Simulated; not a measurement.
Correlation energies of C₂H₃Br₃, SMILES `CC(Br)(Br)Br` by basis set

Z-matrix (Å, degrees):
```
C
C 1 1.506
H 1 1.091 2 109.6
H 1 1.091 2 109.6 3 120.0
H 1 1.091 2 109.6 3 -120.0
Br 2 1.942 1 109.9 3 -60.0
Br 2 1.942 1 109.9 3 60.0
Br 2 1.942 1 109.9 3 180.0
```

Total charge 0; spin multiplicity 1. Correlated methods include outer-core shells of Br, which these sets cover unevenly. Scalar relativity is left out up to krypton. The structure was optimised at the PBE0-D4/def2-TZVP level. Frozen core, restricted reference, the Gaussian-basis code of the program.

```json
{"basis": "def2-SVP", "HF (Eh)": "-7793.70002", "MP2 corr.": "?", "CCSD corr.": "-1.00298", "(T)": "?", "CCSD(T) total": "?"}
{"basis": "def2-TZVPP", "HF (Eh)": "-7794.73707", "MP2 corr.": "?", "CCSD corr.": "-1.20301", "(T)": "-0.04826", "CCSD(T) total": "?"}
{"basis": "def2-QZVPP", "HF (Eh)": "-7794.88850", "MP2 corr.": "?", "CCSD corr.": "–", "(T)": "–", "CCSD(T) total": "–"}
```

Q: Fill in the withheld values. (Estimate.)

A: the program gave: def2-SVP MP2 corr.: -0.98682; def2-SVP (T): -0.02840; def2-SVP CCSD(T) total: -7794.73140; def2-TZVPP MP2 corr.: -1.18479; def2-TZVPP CCSD(T) total: -7795.98834; def2-QZVPP MP2 corr.: -2.16054.

Wall times of runs on this molecule (8 atoms): PBE0-D4/def2-SVP single point, 4.4 s on 2 threads; PBE0-D4/def2-TZVP vibrational analysis, 96 s on one NVIDIA H100 GPU, with 2 threads. The processor was AMD EPYC 7R13. The hosts and some GPUs were shared, and the program was a development build.
